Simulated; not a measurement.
Results of a calculation; reference values are marked as such.
All-electron atom: the polonium ion Po2+ in [Hg] 6p1 5f1 (not the ground configuration).

Level of theory: Dirac Kohn-Sham, PBE, spin-unpolarised, spherical densities, finite nucleus; open shells fill j = l - 1/2 first; Fermi nuclear charge, rms radius 5.5628 fm (a radial shooting solver on a logarithmic mesh with Libxc functionals).

Energy parts (Ry):
| part | energy |
|---|---|
| total | -44477.7432 |
| kinetic | 52189.6674 |
| electron-nucleus | -112776.8411 |
| Hartree | 16922.0671 |
| exchange-correlation | -812.6367 |

Orbitals (lengths in bohr, moments of r in powers of bohr; r(max) is where P^2 peaks):
1s1/2: occ. 2; eigenvalue (Ry) -6839.545; r(max) 0.009480; <r^4> 3.139e-07
2s1/2: occ. 2; eigenvalue (Ry) -1234.677; r(max) 0.05549; <r^4> 0.00004450
2p1/2: occ. 2; eigenvalue (Ry) -1187.486; r(max) 0.04041; <r^4> 0.00002605
2p3/2: occ. 4; eigenvalue (Ry) -1006.965; r(max) 0.04836; <r^4> 0.00004326
3s1/2: occ. 2; eigenvalue (Ry) -300.8155; r(max) 0.1562; <r^4> 0.001600
3p1/2: occ. 2; eigenvalue (Ry) -279.3222; r(max) 0.1453; <r^4> 0.001378
3p3/2: occ. 4; eigenvalue (Ry) -238.7649; r(max) 0.1612; <r^4> 0.002000
3d3/2: occ. 4; eigenvalue (Ry) -203.4347; r(max) 0.1250; <r^4> 0.001301
3d5/2: occ. 6; eigenvalue (Ry) -194.8691; r(max) 0.1293; <r^4> 0.001452
4s1/2: occ. 2; eigenvalue (Ry) -71.16227; r(max) 0.3501; <r^4> 0.03446
4p1/2: occ. 2; eigenvalue (Ry) -61.74571; r(max) 0.3472; <r^4> 0.03604
4p3/2: occ. 4; eigenvalue (Ry) -51.68394; r(max) 0.3793; <r^4> 0.05123
4d3/2: occ. 4; eigenvalue (Ry) -36.33903; r(max) 0.3696; <r^4> 0.05785
4d5/2: occ. 6; eigenvalue (Ry) -34.46112; r(max) 0.3793; <r^4> 0.06412
4f5/2: occ. 6; eigenvalue (Ry) -14.50578; r(max) 0.3325; <r^4> 0.08906
4f7/2: occ. 8; eigenvalue (Ry) -14.06631; r(max) 0.3369; <r^4> 0.09409
5s1/2: occ. 2; eigenvalue (Ry) -14.15011; r(max) 0.7542; <r^4> 0.7716
5p1/2: occ. 2; eigenvalue (Ry) -10.83105; r(max) 0.7869; <r^4> 1.012
5p3/2: occ. 4; eigenvalue (Ry) -8.83564; r(max) 0.8621; <r^4> 1.495
5d3/2: occ. 4; eigenvalue (Ry) -4.14261; r(max) 0.9810; <r^4> 3.656
5d5/2: occ. 6; eigenvalue (Ry) -3.88689; r(max) 1.010; <r^4> 4.180
5f5/2: occ. 1; eigenvalue (Ry) -0.48401; r(max) 3.623; <r^4> 944.1
5f7/2: occ. 0; eigenvalue (Ry) -0.48184; r(max) 3.673; <r^4> 971.1
6s1/2: occ. 2; eigenvalue (Ry) -2.66890; r(max) 1.752; <r^4> 26.52
6p1/2: occ. 1; eigenvalue (Ry) -1.88936; r(max) 1.986; <r^4> 49.34
6p3/2: occ. 0; eigenvalue (Ry) -1.63855; r(max) 2.204; <r^4> 73.98

The highest occupied level is 5f5/2 at -6.585 eV. The configuration is held as typed, so some empty levels lie below it. The density falls to 0.001 e/bohr^3 at r = 4.34 bohr. The electron density at the nucleus is 3.216e+06 e/bohr^3. Summed over all electrons, <r^2> = 66.92 bohr^2, which gives a Langevin (diamagnetic) susceptibility term of -53 x 10^-6 cm^3/mol.

Cost: the calculation behind this took 0.19 s (wall time) on one thread (processor not recorded).
